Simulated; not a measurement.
Reaction (ligand exchange at a Ge–O bond): `C[SiH2][O][GeH2][CH3]` + HBr → `[CH3][GeH2][Br]` + `C[SiH2]O`

Isolated molecules relaxed with PBE0-D4/def2-TZVP; ΔE leaves out vibrations. CCSD(T)/CBS is the MP2 limit (def2-TZVPP, def2-QZVPP) plus CCSD(T) − MP2 in def2-TZVPP, frozen cores. This one scheme is used for every species. Functionals use def2-TZVPP. B3LYP here is the variant with VWN-RPA as its local correlation; programs differ in this. For Br, Ge outer-core shells are correlated without core-valence functions, which leaves a few kJ/mol of doubt a bond. Scalar relativity is left out up to krypton. One conformer a species, not always the lowest.

| level | ΔE (eV) |
| --- | --- |
| PBE-D4 | -0.51 |
| r2SCAN-D4 | -0.48 |
| PBE0-D4 | -0.52 |
| PBE | -0.56 |
| B3LYP | -0.51 |
| MP2/def2-TZVPP | -0.43 |
| MP2/CBS(def2) | -0.48 |
| CCSD/CBS(def2) | -0.45 |

Problem. What does CCSD(T)/CBS give? (An estimate is asked.)

Solution. The program gave: -0.44 eV. The listed levels differ from it by -0.07, -0.04, -0.08, -0.12, -0.07, 0.01, -0.04, -0.01 eV.

Largest T1 diagnostic among the species: 0.011.

The D4 term adds +0.07 eV with B3LYP and +0.05 eV with PBE0; it sums over pairs of atoms, weighted by their polarisabilities, and B3LYP, whose exchange is more repulsive, gets the larger term. In def2-TZVPP, CCSD(T) changes the Hartree–Fock value by +0.09 eV (the triples alone add +0.01 eV) and MP2 changes it by +0.05 eV.

CCSD(T)/CBS has its own doubt, a few kJ/mol and more with outer-core shells, so smaller differences from it don't rank the levels.

Wall times of runs on species here (2 to 15 atoms): PBE0-D4/def2-TZVPP single point (4 runs), 0.5 to 6 s each on 2 to 4 threads, plus one NVIDIA H100 GPU for one of the runs; PBE0-D4/def2-TZVP vibrational analysis (3 runs), 3.5 s to 2.1 min each on 2 to 4 threads. They ran on AMD EPYC 7R13 or Arm Neoverse V2 (where recorded). Some hosts and some GPUs were shared with other jobs. The program was a development build.
